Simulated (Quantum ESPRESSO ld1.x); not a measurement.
Np48+, configuration [Kr] 4d9.

Calculated with ld1.x of Quantum ESPRESSO 7.5: Dirac Kohn-Sham, LDA (Slater exchange, Perdew-Zunger correlation), spin-unpolarised, spherical densities, point nucleus; open shells are shared between the two j in proportion to 2j + 1.

Energy parts (hartree):
total: -27312.69
kinetic: 34064.48
electron-nucleus: -66941.11
Hartree: 5942.29
exchange-correlation: -378.35

Orbitals (lengths in bohr, moments of r in powers of bohr; r(90%) holds 90 % of the orbital's charge):
orbital,occ.,eigenvalue (hartree),r(90%),<r^2>
1s1/2,2,-4451.82,0.0249,0.0002537
2s1/2,2,-903.227,0.0880,0.003731
2p1/2,2,-874.212,0.0762,0.002566
2p3/2,4,-725.817,0.0899,0.003729
3s1/2,2,-290.290,0.212,0.02381
3p1/2,2,-277.338,0.204,0.02135
3p3/2,4,-242.449,0.229,0.02717
3d3/2,4,-222.352,0.204,0.02031
3d5/2,6,-215.297,0.211,0.02183
4s1/2,2,-127.554,0.420,0.09822
4p1/2,2,-121.773,0.418,0.09610
4p3/2,4,-110.793,0.456,0.1153
4d3/2,3.6,-101.892,0.449,0.1080
4d5/2,5.4,-99.6965,0.459,0.1132
5s1/2,0,-70.8482,0.717,0.2981
5p1/2,0,-68.0949,0.724,0.3014
5p3/2,0,-63.5413,0.774,0.3460

The highest occupied level is 4d5/2 at -2712.9 eV. For comparison, the ionisation energy in NIST's Atomic Spectra Database is 2745 eV (theoretical). In exact Kohn-Sham theory the highest level is minus the ionisation energy; the functional's error, spin-orbit coupling or QED terms that a run lacks, the filling of open shells and the uncertainty of a tabulated value can all part the two. Summed over all electrons, <r^2> = 2.289 bohr^2, which gives a Langevin (diamagnetic) susceptibility term of -1.81 x 10^-6 cm^3/mol.

Beside tabulated values, note that spin-unpolarised runs miss the spin-polarisation part of the exchange energy of open shells.

Time and hardware: the calculation behind this took 1.2 s (wall time) on one thread (processor not recorded).
